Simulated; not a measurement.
The numbers below are computed, except where a source is named.
Correlation energies from several functionals, in hartree. Species: Eu [Xe] 4f7 6s2; Rg [Rn] 5f14 6d10 7s1; Mc [Rn] 5f14 6d10 7s2 7p3; Al+ [Ne] 3s2. Level of theory: non-relativistic Kohn-Sham, exchange-only B88, spin-polarised, spherical densities, point nucleus (a radial shooting solver on a logarithmic mesh with Libxc functionals). Every spin shell is full or empty, so the densities are truly spherical. Functionals are evaluated on that one density, not self-consistently.

functional       Eu       Rg       Mc       Al+
PW92        -6.1708  -12.083  -12.515  -0.93031
PBE         -3.5196  -7.3456  -7.6150  -0.42186
PBEsol      -3.9674  -8.1591  -8.4574  -0.49975
LYP         -3.2438  -6.1959  -6.3885  -0.48143
PW91        -3.7928  -7.8450  -8.1333  -0.46519
AM05        -5.7772  -11.465  -11.882  -0.83705
OP (B88)    -3.1532  -6.1154  -6.3036  -0.46305
SCAN        -3.5667  -7.3992  -7.6669  -0.42579
r2SCAN      -3.5832  -7.3978  -7.6688  -0.42926
Tao-Mo      -3.4226  -7.2174  -7.4816  -0.38197

Cost: 4 timed runs behind this needed 0.08 to 0.27 s of wall time each, on one thread (processor not recorded).
